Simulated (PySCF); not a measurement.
H5B3N3, charge +1, singlet, geometry from GFN2-xTB (a state made from the parent by changing its charge).

Here is a job for PySCF.
```python
from pyscf import gto, scf, dft

mol = gto.M(
    atom='''
B    -0.411712    1.193208   -0.107810
N    -1.445184    0.375630    0.100259
B    -0.970047   -1.012435    0.226063
N     0.419837   -1.216758    0.109937
B     1.397459   -0.226275   -0.114142
N     0.915487    1.159520   -0.238964
H    -2.434042    0.560970    0.177860
H    -1.747802   -1.855071    0.411192
H     0.749051   -2.170872    0.196144
H     2.537029   -0.432238   -0.204527
H     1.586284    1.895970   -0.399851
''',
    basis='sto-3g',
    charge=1,
    spin=0,
    verbose=4,
)

mf = dft.RKS(mol)
mf.xc = 'pbe'
mf.kernel()
```

Task: What number of basis functions does PySCF with PBE/STO-3G give?

Result: 35

Task: Estimate the Mulliken (on the basis functions themselves) charges in atom order that PBE/STO-3G returns for this input.

Result: B1 0.63, N2 -0.42, B3 0.34, N4 -0.42, B5 0.34, N6 -0.42, H7 0.31, H8 0.02, H9 0.28, H10 0.02, H11 0.31

Task: What HOMO energy does PBE/STO-3G give?

Result: -11.49 eV

Task: What is the computed total energy (PBE/STO-3G)?

Result: -238.3962 Eh
